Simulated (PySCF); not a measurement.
CdCl₂, triplet, geometry from GFN2-xTB (such geometries of metal compounds can be far from the true shape) (a higher spin typed on purpose: for a closed-shell molecule this is an excited state) (core potentials on Cd). Base run: TPSS/def2-SV(P) (PySCF).

Input for PySCF:
```python
from pyscf import gto, scf, dft

mol = gto.M(
    atom='''
Cd   -0.747333    0.298517   -0.472689
Cl    1.834772   -0.118843   -0.374323
Cl    0.275346   -0.724029    1.708975
''',
    basis='def2-sv(p)',
    ecp={'Cd': 'def2-sv(p)'},
    charge=0,
    spin=2,
    verbose=5,
)

mf = dft.UKS(mol)
mf.xc = 'tpss'
mf.kernel()
mf.analyze()
```

Each row names what was changed in the base input (with any setting that the change needs).

```
change                                                            ΔE vs base (kcal/mol)  <S^2>  SCF cycles        outcome
----------------------------------------------------------------  ---------------------  -----  ----------  -------------
base                                                                              0.000  2.003          13      converged
charge = -1; multiplicity = 2                                                         -      -          50  not converged
charge = 1; multiplicity = 4                                                      237.0  3.753          12      converged
charge = 1; multiplicity = 2                                                      199.6  0.753          13      converged
charge = 2; multiplicity = 3                                                          ?      ?          16      converged
charge = 0; multiplicity = 1                                                          -      -          50  not converged
charge = 0; multiplicity = 5                                                          -      -          12  not converged
charge = 0; multiplicity = 7; reference = restricted open-shell                       -      -          27  not converged
charge = 0; multiplicity = 7                                                          -      -          16  not converged
charge = -1; multiplicity = 2; reference = restricted open-shell                      -      -          50  not converged
reference = restricted open-shell                                                  0.79  2.000          13      converged
```

What belongs in the gaps?


- charge = 2; multiplicity = 3, ΔE vs base (kcal/mol): 562.9
- charge = 2; multiplicity = 3, <S^2>: 2.005

Open shells are given as the SCF converged; they aren't shown to be the lowest states, and a large step between rows can be another state.

All states are at the same geometry, so the differences are vertical. Another spin state of an ion may lie lower. Anions depend strongly on diffuse functions, and one that lies above the neutral species isn't bound at this level. A row whose <S^2> is well above S(S+1) is a mixture of spin states.
